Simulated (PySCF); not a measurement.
Isomers of CH8Si3. Gas-phase values, no solvent. One relaxed conformer stands for each flexible species; it need not be the lowest. Strings in code marks are SMILES.

The HOMO from two functionals at the same geometries (PBE0-D3(BJ)/def2-TZVP), both in PySCF: PBE-D3(BJ)/def2-TZVP and PBE0-D3(BJ)/def2-TZVP. 

| species | PBE-D3(BJ)/def2-TZVP (eV) | PBE0-D3(BJ)/def2-TZVP (eV) |
|---|---|---|
| `[SiH3][SiH2]C=[SiH2]` (Si–C–Si–Si torsion 0°) | -5.99 | -6.94 |
| `C[SiH2][SiH]=[SiH2]` (C–Si–Si–Si torsion 2°) | -5.10 | -5.89 |
| `C1[SiH2][SiH2][SiH2]1` | -6.15 | -7.16 |
| `[Si](C)([SiH3])=[SiH2]` | -4.92 | -5.72 |
| `[SiH](=[SiH]\C)/[SiH3]` | -4.95 | -5.75 |
| `C([SiH3])(=[SiH2])[SiH3]` | -6.15 | -7.11 |

Over these rows, drawn at random from the members with no instability flagged (it was tested for open shells, ions and some series alone), PBE minus PBE0-D3(BJ): mean +0.88 eV, from +0.79 eV to +1.01 eV.
